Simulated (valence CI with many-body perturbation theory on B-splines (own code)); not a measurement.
Values are calculated unless marked as measured or tabulated.
## Rg⁸⁰⁺: what each term of the Hamiltonian does

Level of theory: relativistic CI+MBPT: three valence electrons over a frozen Dirac-Fock core [Ar] 3d10, radial functions for each j: 11 s, 11 p, 9 d, 7 f, 5 g, 2 h, 1 i, with the one-electron correlation potential Σ1 (screened to all orders), the two-electron term Σ2, the three-electron term Σ3, Breit, model QED; selected single and double excitations, second order for the rest (own B-spline code, finite nucleus).

No measured spectrum was set against this ion. As an estimate, large intervals hold to a few tenths of a per cent, small ones and those within an open d or f shell to about a per cent. The start configuration was taken from a lighter ion of the sequence.

Each rung adds one term. CI alone is the Dirac-Coulomb CI over the frozen core; QED comes last and gives the full result, which names the levels. Energies are above (4s^2 4p1/2) J=1/2 on the same rung, in × 10³ cm⁻¹.

Levels are named by their leading jj configuration (3d3/2^4 stands for four electrons in 3d with j = 3/2), which in mixed levels can hold well under half, so a name can repeat and another be missing. Letters in brackets count levels of one name in rising energy.

```csv
Level,CI alone,+ Σ1,+ Σ2,+ Σ3,+ Breit,Full
(4s 4p1/2^2) J=1/2,1678.0,1675.4,1674.5,1674.6,1725.1,1677.8
(4s^2 4p3/2) J=3/2,7443.1,7450.3,7453.6,7453.6,7374.1,7374.0
(4s 4p1/2 4p3/2) J=3/2 [a],8902.9,8907.5,8915.6,8915.9,8885.7,8838.6
(4s 4p1/2 4p3/2) J=5/2,9039.0,9043.7,9048.4,9048.6,9015.1,8968.0
(4s 4p1/2 4p3/2) J=3/2 [b],9198.5,9203.2,9203.1,9203.2,9169.5,9123.7
(4s 4p1/2 4p3/2) J=1/2,9225.8,9230.5,9226.9,9227.0,9196.5,9149.3
(4s^2 4d3/2) J=3/2,9931.4,9934.8,9928.6,9928.6,9847.9,9830.2
(4p1/2^2 4p3/2) J=3/2,10871,10873,10871,10871,10887,10795
(4s^2 4d5/2) J=5/2,11252,11257,11253,11254,11152,11138
(4s 4p1/2 4d3/2) J=3/2 [a],11257,11257,11263,11264,11232,11168
(4s 4p1/2 4d3/2) J=5/2,11390,11391,11394,11395,11359,11296
(4s 4p1/2 4d3/2) J=1/2,11582,11583,11577,11577,11545,11482
(4s 4p1/2 4d3/2) J=3/2 [b],11624,11625,11619,11619,11587,11523
(4s 4p1/2 4d5/2) J=5/2 [a],12725,12728,12729,12729,12677,12617
(4s 4p1/2 4d5/2) J=7/2,12837,12841,12839,12840,12783,12722
(4s 4p1/2 4d5/2) J=5/2 [b],12917,12920,12918,12918,12864,12803
(4s 4p1/2 4d5/2) J=3/2,12936,12940,12935,12935,12884,12823
(4p1/2^2 4d3/2) J=3/2,13177,13175,13173,13174,13192,13082
(4s^2 4f5/2) J=5/2,13709,13714,13710,13709,13598,13581
(4s^2 4f7/2) J=7/2,14154,14161,14157,14157,14033,14017
(4p1/2^2 4d5/2) J=5/2,14629,14630,14624,14624,14620,14513
(4s 4p1/2 4f5/2) J=5/2 [a],15162,15164,15165,15164,15103,15039
(4s 4p1/2 4f5/2) J=7/2,15280,15282,15280,15280,15215,15150
(4s 4p1/2 4f5/2) J=5/2 [b],15343,15345,15343,15342,15280,15216
(4s 4p1/2 4f5/2) J=3/2,15347,15350,15346,15346,15286,15222
(4s 4p1/2 4f7/2) J=7/2 [a],15634,15638,15639,15639,15564,15502
(4s 4p1/2 4f7/2) J=9/2,15754,15758,15756,15756,15677,15614
(4s 4p1/2 4f7/2) J=7/2 [b],15786,15791,15789,15788,15712,15649
(4s 4p1/2 4f7/2) J=5/2,15807,15812,15808,15807,15735,15672
(4s 4p3/2^2) J=5/2,16419,16431,16440,16440,16328,16281
(4s 4p3/2^2) J=1/2,16657,16669,16672,16672,16564,16516
```

Question: How does the ionisation energy move along the ladder, and which term matters most?

Answer: CI alone 7572.5, + Σ1 7575.3, + Σ2 7575.8, + Σ3 7575.7, + Breit 7558.6, + QED 7556.9 eV. The largest step is Breit, -17.0 eV.

Cost: the run behind this needed 2 min of wall time on one thread of Arm Neoverse V1. The host was shared, so the time is rough.
